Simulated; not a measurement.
`C[O][In]([OH])[F]` + NH₃ → `C[O][In]([NH2])[F]` + H₂O  (ligand exchange at the In–O bond)

Program: an electronic-structure code. Geometries: PBE0-D4/def2-TZVP. ΔE: electronic, gas phase. CBS: MP2 limit from def2 TZ/QZ plus the TZ coupled-cluster correction, frozen cores. This one scheme is used for every species. DFT in def2-TZVPP. Elements past krypton have def2 core potentials. For In outer-core shells are correlated without core-valence functions, which leaves a few kJ/mol of doubt a bond. One conformer a species, not always the lowest.

Is it downhill or uphill in electronic energy at CCSD(T)/CBS, and by how much? (Best estimate.)

The calculation gave: Uphill: ΔE = +5.4 kJ/mol.

What do these levels give: ωB97X-V, revPBE, PBE0, SCS-MP2/def2-TZVPP, CCSD(T)/def2-TZVPP, SCS-MP2/def2-QZVPP? (Estimate.)

Computed: ωB97X-V 10.3, revPBE 14.7, PBE0 7.9, SCS-MP2/def2-TZVPP 8.5, CCSD(T)/def2-TZVPP 6.9, SCS-MP2/def2-QZVPP 7.9 kJ/mol.

Largest T1 diagnostic among the species: 0.017.

From r2SCAN to r2SCAN0 (25 % exact exchange), in def2-TZVPP and without D4, ΔE moves by −4.0 kJ/mol. Leaving LDA and LC-ωPBE aside and taking each functional with its dispersion term where it has one, the values, not all of them listed here, spread over 10.2 kJ/mol, from PBE-QIDH to B97M-V. LDA lies −9.5 kJ/mol from PBE without D4. In def2-TZVPP, CCSD(T) changes the Hartree–Fock value by −6.1 kJ/mol (the triples alone add +0.3 kJ/mol) and MP2 changes it by −7.4 kJ/mol.

Wall-clock times of runs on species here (3 to 10 atoms): PBE0-D4/def2-TZVPP single point (4 runs), 0.2 to 3.8 s each on 2 to 4 threads; PBE0-D4/def2-TZVP vibrational analysis (4 runs), 0.8 s to 2.3 min each on 2 to 4 threads, plus one NVIDIA H100 GPU for one of the runs. They ran on AMD EPYC 7R13 or Arm Neoverse V1 (where recorded). Some hosts and some GPUs were shared, and the program was a development build.
